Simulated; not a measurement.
The numbers below are computed, except where a source is named.
Ga II, 30 electrons, occupied as [Ar] 3d10 4s2 (the NIST ground configuration). Code: a radial shooting solver on a logarithmic mesh with Libxc functionals. Model: scalar-relativistic Kohn-Sham, exchange-only LDA, spin-polarised, spherical densities, finite nucleus; Fermi nuclear charge, rms radius 3.9973 fm.

X-ray form factor f0, the Fourier transform of the density (f0(0) = 30):

| sin(theta)/lambda (1/angstrom) | f0 (electrons) |
|---|---|
| 0.05 | 29.558 |
| 0.1 | 28.368 |
| 0.15 | 26.735 |
| 0.2 | 24.937 |
| 0.25 | 23.135 |
| 0.3 | 21.396 |
| 0.4 | 18.171 |
| 0.5 | 15.345 |
| 0.6 | 12.980 |
| 0.8 | 9.635 |
| 1 | 7.729 |
| 1.25 | 6.439 |
| 1.5 | 5.615 |
| 2 | 4.243 |

Timing: the run behind this took 0.17 s of wall time on one thread (processor not recorded).
